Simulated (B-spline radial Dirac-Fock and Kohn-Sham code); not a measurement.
Ds: input and output of one calculation

ΔSCF core binding energies without Breit or QED terms, calculated with a B-spline atomic structure program. Keys: rel is the Hamiltonian (dirac, or spin-free x2c and nr, where L3 and M5 stand for the whole 2p and 3d shells), method is hf or an exchange,correlation pair (spin-unpolarised, also for the hole states), nuc the nuclear model, radius_factor scales its radius, rmax is the box in bohr, h the logarithmic mesh step, order the B-spline order, points the quadrature points per cell, c_factor scales the speed of light, and damp, ndamp, maxit and tol steer the iteration. The run stops when the commutator error falls below 10·tol·max(1, Z/10), or the numerical noise floor, and the energy has settled to about 1e-8 Ha; the virial ratio is −V/T.

Input (task.json):

```json
{"items": [{"Z": 110, "q": 0, "cfg": [[1, 0, 2], [2, 0, 2], [2, 1, 6], [3, 0, 2], [3, 1, 6], [3, 2, 10], [4, 0, 2], [4, 1, 6], [4, 2, 10], [4, 3, 14], [5, 0, 2], [5, 1, 6], [5, 2, 10], [5, 3, 14], [6, 0, 2], [6, 1, 6], [6, 2, 9], [7, 0, 1]], "A": 282, "rrms": 6.0522, "do": "settings", "holes": ["K", "L3", "M5"],
  "settings": [{"rel": "dirac", "method": "hf", "nuc": "gauss", "radius_factor": 1.0, "rmax": 45.0, "h": 0.3, "order": 8, "points": 10, "c_factor": 1.0, "maxit": 60, "damp": 0.5, "ndamp": 3, "tol": 1e-08}]}]}
```

Command: `python xray2_run.py task.json out`

Ground-state iterations:

```
iter   energy (Ha)        error
   1   -45030.34657192  8.14e+00
   2   -45036.09348142  5.24e-01
   3   -45037.70257288  1.66e-01
   4   -45037.73861794  7.27e-02
   5   -45037.74257403  1.28e-02
   6   -45037.74291388  2.04e-03
   7   -45037.74293294  3.52e-04
   8   -45037.74293418  6.80e-05
   9   -45037.74293432  3.14e-05
  10   -45037.74293434  8.18e-07
```

The ground state converged in 10 iterations, with total energy -45037.74293 Ha, virial ratio 1.71558 and highest orbital energy -9.01 eV. ΔSCF binding energies: K (1s) 183115.2 eV, L3 (2p3/2) 26197.6 eV, M5 (3d5/2) 5891.4 eV.
